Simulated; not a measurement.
Ne, 10 electrons, occupied as [He] 2s1.75 2p6 3p0.25 (fractional occupations, a model configuration).

Method: Dirac Kohn-Sham, PBEsol, spin-unpolarised, spherical densities, finite nucleus; open shells are shared between the two j in proportion to 2j + 1; Fermi nuclear charge, rms radius 3.0055 fm; computed with a radial shooting solver on a logarithmic mesh with Libxc functionals.

Energy parts (hartree):
part                      energy
total                 -128.32363
kinetic                128.27537
electron-nucleus      -309.06628
Hartree                 64.36097
exchange-correlation   -11.89369

Orbitals (lengths in bohr, moments of r in powers of bohr):
| orbital | occ. | eigenvalue (hartree) | <r^2> | <1/r> |
|---|---|---|---|---|
| 1s1/2 | 2 | -30.60501 | 0.03377 | 9.612 |
| 2s1/2 | 1.75 | -1.47346 | 0.9670 | 1.647 |
| 2p1/2 | 2 | -0.62897 | 1.203 | 1.466 |
| 2p3/2 | 4 | -0.62505 | 1.210 | 1.461 |
| 3p1/2 | 0.0833333 | -0.01868 | 161.4 | 0.1018 |
| 3p3/2 | 0.166667 | -0.01867 | 161.5 | 0.1017 |

The highest occupied level is 3p3/2 at -0.508 eV. Summed over all electrons, <r^2> = 49.36 bohr^2, which gives a Langevin (diamagnetic) susceptibility term of -39.1 x 10^-6 cm^3/mol. The density falls to 0.001 e/bohr^3 at r = 2.89 bohr. The electron density at the nucleus is 640.6 e/bohr^3.

Timing: the run behind this took 0.08 s on one thread (processor not recorded).
